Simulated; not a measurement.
Total energies of the cluster ScC₄ from the program at PBE0-D4/def2-TZVP, gas phase (1 Eh = 27.2114 eV = 2625.5 kJ/mol). The reference geometry is relaxed at PBE0-D4/def2-SVP.

Cartesian coordinates in Å:
```
Sc -0.869 0.752 0.798
C 0.044 1.286 -1.096
C 0.487 0.121 -0.880
C 0.431 -0.916 0.037
C -0.094 -1.244 1.141
```

| state | geometry | energy (Eh) |
| --- | --- | --- |
| charge 0 doublet | reference | -912.60602 |
| charge 1 singlet | reference | -912.35475 |
| charge 1 singlet | relaxed at PBE0-D4/def2-SVP | -912.35912 |
| charge 0 quartet | relaxed at PBE0-D4/def2-SVP | -912.52568 |
| free Sc atom (doublet) | – | -760.41828 |
| free C atom (triplet) | – | -37.80537 |

Q: Work out the vertical ionisation energy to the singlet.

A: E(charge 1 singlet) − E(charge 0 doublet) = -912.35475 − (-912.60602) = 0.25127 Eh = 6.84 eV. For comparison, −ε of the highest occupied level of the spin that leaves is 5.05 eV at this level, 1.79 eV less.

Q: How much does the charge 1 singlet relax, and what is the adiabatic ionisation energy?

A: Relaxation: -912.35475 − (-912.35912) = 0.00437 Eh = 0.12 eV. Adiabatic ionisation energy: 0.24690 Eh = 6.72 eV, without zero-point energy. 

Q: Which of the charge 0 states is lowest, and how far above it are the others?

A: The doublet. quartet: -912.52568 − (-912.60602) = 0.08034 Eh = 210.9 kJ/mol.

Q: What is the binding energy per atom against free atoms?

A: Atoms: 1 × (-760.41828) + 4 × (-37.80537) = -911.63976 Eh. Binding: -911.63976 − (-912.60602) = 0.96626 Eh = 26.29 eV, or 5.26 eV for each of 5 atoms (no zero-point energy, no counterpoise term).

The restricted singlet is unstable towards broken spin symmetry in Hartree–Fock (as tested in another run); at PBE0-D4/def2-TZVP this wasn't settled. 

The structure comes from a short search, and lower isomers may exist.

Cost: 4 timed runs behind this (PBE0-D4/def2-TZVP single point; inputs of 5 atoms) took 1.2 to 6.5 s of wall time each, on 4 threads of Intel Xeon 6975P-C. Launch command: `dft run in.yaml --threads 4 --pin off --events-out ev --progress --plain --max-ram 8704MiB`. The hosts were shared, and the program was a development build.
